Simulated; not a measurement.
Values are calculated unless marked as measured or tabulated.
Question: These are the eigenvalues of the occupied orbitals of an atom or ion with whole-number occupations (hartree). Code: a radial shooting solver on a logarithmic mesh with Libxc functionals. Model: Dirac Kohn-Sham, PBE, spin-unpolarised, spherical densities, finite nucleus; Fermi nuclear charge, rms radius of each element as measured or else 0.836 A^(1/3) + 0.57 fm.

1s1/2: -4840.620
2s1/2: -923.3155
2p1/2: -893.2003
2p3/2: -709.5930
3s1/2: -237.5115
3p1/2: -223.4951
3p3/2: -180.6044
3d3/2: -158.3661
3d5/2: -149.9369
4s1/2: -62.87040
4p1/2: -56.39310
4p3/2: -44.91521
4d3/2: -34.61555
4d5/2: -32.54493
4f5/2: -18.97818
4f7/2: -18.41490
5s1/2: -14.81380
5p1/2: -12.18971
5p3/2: -9.30861
5d3/2: -5.45574
5d5/2: -5.02764
6s1/2: -2.74058
6p1/2: -1.95605
6p3/2: -1.47742
5f5/2: -0.90681
5f7/2: -0.85033
7s1/2: -0.58991
6f5/2: -0.11735

Which element is it, and in what charge state? The configuration may be excited. Open shells, if any, fill j = l - 1/2 first.

Answer: Z = 97, berkelium, charge +1: Bk+ in [Hg] 5f9 6p4 7s1 6f2. The list shows which subshells hold electrons but not how many an open one holds; the 1s level, -4840.6 hartree, gives Z - s = 98.4 by -(Z - s)^2/2, which with screening and relativity narrows Z to a few neighbours, and the depths of the outer levels then fix element, charge and occupations together.

Time and hardware: the run behind this took 0.17 s (wall time) on one thread (processor not recorded).
